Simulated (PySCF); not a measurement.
A PySCF script (with the pyscf-properties extension) for the NMR shieldings of SMILES CC#C[Si@@H](OC)[AsH][SiH3], C4H11AsOSi2, on a GFN2-xTB geometry:

```python
import basis_set_exchange as bse
import numpy as np
from pyscf import gto, dft
from pyscf.prop import nmr

atoms = """
C    -1.361821   -3.053870    0.035155
C    -0.965951   -1.705466   -0.306242
C    -0.645540   -0.581746   -0.603351
Si   -0.061186    1.145015   -0.954209
O    -0.438543    2.139018    0.288512
C    -1.712581    2.339483    0.813264
As    2.236503    1.436315   -1.076132
Si    2.867755   -0.339627    0.276273
H    -2.348802   -3.048970    0.498078
H    -1.395683   -3.670817   -0.862711
H    -0.644417   -3.484908    0.733682
H    -0.814326    1.556758   -2.158222
H    -2.377560    2.772585    0.062041
H    -2.141883    1.394072    1.153194
H    -1.629622    3.024380    1.657714
H     2.269181    2.408914    0.068892
H     2.708015   -1.601728   -0.462469
H     4.294925   -0.220664    0.619912
H     2.151735   -0.499493    1.549044
"""
names = dict.fromkeys(["C", "Si", "O", "As", "H"], "pcSseg-1")
basis = {el: gto.basis.parse(bse.get_basis(n, elements=[el], fmt="nwchem")) for el, n in names.items()}
mol = gto.M(atom=atoms, basis=basis, charge=0, verbose=0)
mf = dft.RKS(mol, xc="PBE0")
mf.grids.level = 2
mf.grids.alignment = dft.numint.BLKSIZE   # the property module wants whole blocks of grid points
mf.conv_tol = 1e-9
mf.kernel()

calc = nmr.RKS(mf)   # GIAO
C = mf.mo_coeff
Co = C[:, mf.mo_occ > 0]
resp = mf.gen_response(singlet=True, hermi=2)
def vind(x):   # induced exchange potential for any number of trial vectors
    d = np.einsum("pi,xij,qj->xpq", C, 2 * x.reshape(-1, C.shape[1], Co.shape[1]), Co, optimize=True)
    return np.einsum("xpq,pi,qj->xij", resp(d - d.transpose(0, 2, 1)), C, Co, optimize=True).ravel()
mo1, _ = nmr.rhf.solve_mo1(calc, with_cphf=vind)
sigma = calc.kernel(mo1)
for i, s in enumerate(sigma):   # ppm
    w = np.linalg.eigvalsh((s + s.T) / 2)
    print("%2d %-2s iso %8.1f  s11 %8.1f  s22 %8.1f  s33 %8.1f" % (i, mol.atom_pure_symbol(i), w.mean(), *w))
```

Q: What does it print?

A: 
```
 0 C  iso    181.0  s11    172.4  s22    173.2  s33    197.5
 1 C  iso     70.2  s11    -25.5  s22    -15.3  s33    251.6
 2 C  iso    101.9  s11     14.9  s22     20.5  s33    270.2
 3 Si iso    368.5  s11    308.0  s22    363.9  s33    433.6
 4 O  iso    314.0  s11    282.0  s22    324.3  s33    335.8
 5 C  iso    133.0  s11    105.5  s22    107.7  s33    185.7
 6 As iso   2001.3  s11   1718.8  s22   2029.9  s33   2255.2
 7 Si iso    432.8  s11    399.0  s22    426.8  s33    472.6
 8 H  iso     29.6  s11     24.4  s22     27.7  s33     36.6
 9 H  iso     29.6  s11     24.6  s22     27.6  s33     36.5
10 H  iso     29.5  s11     24.1  s22     28.7  s33     35.8
11 H  iso     26.2  s11     23.0  s22     24.1  s33     31.6
12 H  iso     28.2  s11     24.0  s22     25.2  s33     35.2
13 H  iso     27.8  s11     22.9  s22     26.8  s33     33.8
14 H  iso     27.8  s11     23.1  s22     25.4  s33     34.9
15 H  iso     30.1  s11     22.3  s22     24.9  s33     42.9
16 H  iso     27.7  s11     24.0  s22     25.7  s33     33.3
17 H  iso     27.5  s11     23.3  s22     24.9  s33     34.4
18 H  iso     27.4  s11     23.5  s22     25.9  s33     32.8
```

These numbers come from an equivalent density-fitted implementation of the same equations, which agrees with the script to about 0.01 ppm for H and up to a few tenths of a ppm for heavy atoms, so last digits may differ.

Relativistic effects, spin–orbit coupling among them, are left out; they matter for As and for the light atoms bonded to it.

Size and cost of the density-fitted run: 229 basis functions, 57 s wall time on 1 thread of an Arm Neoverse V1, shared host; peak memory 1.1 GiB.
